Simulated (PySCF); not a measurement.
Ranking problems on computed properties.

Species are written as SMILES; each is one conformer at its optimised geometry, gas phase (atoms past krypton carry core potentials, spin–orbit coupling is left out). Electronic properties by PySCF.

The conformers computed, where there is a choice (atom-mapped SMILES and torsion angles):
- `[CH3:1][C:2]#[C:3][CH2:4][CH:5]1[CH2:6][CH2:7][CH2:8]1`: C3–C4–C5–C6 66°
- `[O:1]=[CH:2][c:3]1[cH:4][s:5][c:6]2[cH:7][cH:8][nH:9][c:10]12`: O1–C2–C3–C4 180°
- `[CH3:1][S:2][Si@@H:3]([O:4][SiH3:5])[c:6]1[cH:7][cH:8][cH:9][o:10]1`: C1–S2–Si3–O4 78°, S2–Si3–O4–Si5 83°, S2–Si3–C6–C7 32°
- `[CH2:1]=[CH:2][C:3](=[CH2:4])[CH:5]1[CH2:6][CH2:7][CH2:8]1`: C1–C2–C3–C4 -177°, C2–C3–C5–C6 69°
- `[CH3:1][CH2:2][C:3]1=[CH:4][CH2:5][CH:6]=[CH:7][CH2:8]1`: C1–C2–C3–C4 116°

Question: Rank by static isotropic polarisability, highest first (wB97X-D/def2-SVPD at PBE0-D3(BJ)/def2-SVP geometries).
A. `C1CC(C1)CC#CC`
B. `C#[C][Ga]([Cl])[Cl]`
C. `[H][Sn]([H])([H])[Cl]`
D. `CS[Si@@H](O[SiH3])c1ccco1`
E. `O=Cc1csc2cc[nH]c12`
F. `[O+]#[C-]->[Cu][Cl]`

Answer: D (135.0 au), E (109.9 au), A (94.1 au), B (74.1 au), C (55.2 au), F (50.4 au).

Question: Rank by HOMO–LUMO gap, lowest first (wB97X-D/def2-SVPD at PBE0-D3(BJ)/def2-SVP geometries).
A. `CS[Si@@H](O[SiH3])c1ccco1`
B. `CC#CCC1CCC1`
C. `C=CC(=C)C1CCC1`
D. `[O+]#[C-]->[Cu][Cl]`
E. `O=Cc1csc2cc[nH]c12`
F. `[Cl][SnH3]`
G. `CCC1=CCC=CC1`

Answer: E (7.87 eV), D (8.72 eV), C (9.39 eV), A (9.84 eV), G (10.44 eV), F (11.05 eV), B (11.25 eV).

By how much do the two ends of that ranking differ?

By 3.38 eV, between `CC#CCC1CCC1` and `O=Cc1csc2cc[nH]c12`.

Question: Rank by electronic spatial extent ⟨r²⟩ about the centre of nuclear charge, lowest first (wB97X-D/def2-SVPD at PBE0-D3(BJ)/def2-SVP geometries).
A. `C#[C][Ga]([Cl])[Cl]`
B. `[O+]#[C-]->[Cu][Cl]`
C. `CCC1=CCC=CC1`
D. `CS[Si@@H](O[SiH3])c1ccco1`
E. `CC#CCC1CCC1`
F. `C=C(C1CCC1)C=C`
G. `O=CC1=CSC2=C1NC=C2`

Answer: B (666 bohr²), A (1010 bohr²), F (1089 bohr²), C (1117 bohr²), G (1478 bohr²), E (1504 bohr²), D (2558 bohr²).

Give the two extremes of that set in Å².

`[O+]#[C-]->[Cu][Cl]`: 187 Å²; `CS[Si@@H](O[SiH3])c1ccco1`: 716 Å².

Question: Rank by dipole moment, highest first (wB97X-D/def2-SVPD at PBE0-D3(BJ)/def2-SVP geometries).
A. `C#[C][Ga]([Cl])[Cl]`
B. `[H][Sn]([H])([H])[Cl]`
C. `CS[Si@@H](O[SiH3])c1ccco1`
D. `CC#CCC1CCC1`
E. `[O+]#[C-]->[Cu][Cl]`
F. `c1(c2c(sc1)cc[nH]2)C=O`

Answer: E (5.32 D), B (2.74 D), A (2.54 D), F (1.08 D), C (0.73 D), D (0.19 D).

By how much do the two ends of that ranking differ?

By 5.13 D, between `[O+]#[C-]->[Cu][Cl]` and `CC#CCC1CCC1`.

Question: Rank by vertical ionisation energy, lowest first (ΔSCF wB97X-D/def2-SVPD at PBE0-D3(BJ)/def2-SVP geometries).
A. `CCC1=CCC=CC1`
B. `CS[Si@@H](O[SiH3])C1=CC=CO1`
C. `CC#CCC1CCC1`
D. `[Cl][SnH3]`
E. `C=CC(=C)C1CCC1`

Answer: A (8.42 eV), E (8.54 eV), B (8.75 eV), C (9.17 eV), D (11.14 eV).

Question: Rank by lowest triplet excitation (Tamm–Dancoff), highest first (TDA wB97X-D/def2-SVPD at PBE0-D3(BJ)/def2-SVP geometries).
A. `CCC1=CCC=CC1`
B. `CC#CCC1CCC1`
C. `C=CC(=C)C1CCC1`
D. `C#[C][Ga]([Cl])[Cl]`
E. `[O+]#[C-]->[Cu][Cl]`

Answer: B (5.45 eV), D (4.69 eV), A (4.31 eV), E (4.18 eV), C (3.32 eV).

Cost: 8 timed runs behind this (TDDFT wB97X-D/def2-SVPD; inputs of 4 to 20 atoms) took 6.8 s to 7.6 min of wall time each (median 1.8 min), on one thread of Arm Neoverse V1 or Intel Xeon Platinum 8488C (where recorded). Some hosts were shared with other jobs.
